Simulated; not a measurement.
Abridged output of a molecular run:

```
Functional definition: HF
  name "HF"
  cite "Fock, Z. Phys. 61, 126 (1930) doi:10.1007/BF01340294"
  parent pbe
  exchange = exact_x
  correlation = 0
1536 factors; integrals over basis functions are off by at most 9.0e-4 eV
mean field evaluation 1: about -17566.4369 eV, gradient 2.8e1 eV
mean field evaluation 2: about -17566.6277 eV, gradient 2.8e1 eV
mean field evaluation 4: about -17569.4942 eV, gradient 3.5e0 eV
mean field evaluation 8: about -17569.5558 eV, gradient 1.9e-1 eV
mean field evaluation 16: about -17569.5562 eV, gradient 1.3e-6 eV
mean field -17569.55618026 eV, -645.6692805516 hartree, gradient 1.3e-6 eV, S^2 0.000000; 0 other end points of the search recorded, 0 dependent functions left out
12 core orbitals not correlated: weight in the atoms' cores, before any rotation towards them, 1.000 or more for the frozen orbitals, at most 0.000 for the correlated occupied ones
reference -17569.55618026 eV, -645.6692805516 hartree; 12, 12 occupied and 248, 248 virtual orbitals, 1536 factors
second order -14.56999698 eV of doubles, -0.00000000 eV of singles
cycle   1  -15.94005179 eV  change    -1.4e0 eV  update   9.3e-2
cycle   2  -16.46664492 eV  change   -5.3e-1 eV  update   3.0e-2
cycle   3  -16.52003001 eV  change   -5.3e-2 eV  update   1.2e-2
cycle   4  -16.51443634 eV  change    5.6e-3 eV  update   4.5e-3
cycle   5  -16.51264809 eV  change    1.8e-3 eV  update   2.1e-3
cycle   6  -16.51241126 eV  change    2.4e-4 eV  update   8.4e-4
cycle   7  -16.51246094 eV  change   -5.0e-5 eV  update   3.1e-4
cycle   8  -16.51255749 eV  change   -9.7e-5 eV  update   1.4e-4
cycle   9  -16.51256854 eV  change   -1.1e-5 eV  update   4.4e-5
cycle  10  -16.51254719 eV  change    2.1e-5 eV  update   2.0e-5
perturbative correction -0.59527873 eV, -0.0218760899 hartree
Total energy: -17586.66400618 eV, -646.2979815581 hartree
```

Its atoms:

Z-matrix (Å, degrees):
```
Si
C 1 1.882
Si 1 2.360 2 109.4
B 1 1.986 2 116.9 3 -112.8
H 1 1.493 2 110.5 3 115.7
H 2 1.092 1 110.5 3 61.8
H 2 1.092 1 111.2 3 -58.5
H 2 1.092 1 110.7 3 -178.6
H 3 1.489 1 110.9 2 -63.3
H 3 1.490 1 109.6 2 55.8
H 3 1.488 1 111.4 2 175.9
H 4 1.196 1 120.8 2 -161.1
H 4 1.197 1 121.4 2 25.7
```

Question: Which basis set was used?
A. def2-TZVPP
B. def2-QZVPP
C. def2-SVPD
D. def2-SVP

Answer: A. It gives 272 functions.

Question: Write the keys of the input that set method, charge and spin (a neutral closed shell needs none for the last two).

Answer: 
```yaml
correlation: {method: ccsd_t}
```

Wall-clock times of runs on this molecule (13 atoms): CCSD(T)/def2-SVP single point, 3.6 s; CCSD(T)/def2-TZVPP single point, 1.9 min. They ran on 4 threads of Arm Neoverse V1. The hosts were shared with other jobs. The program was a development build.
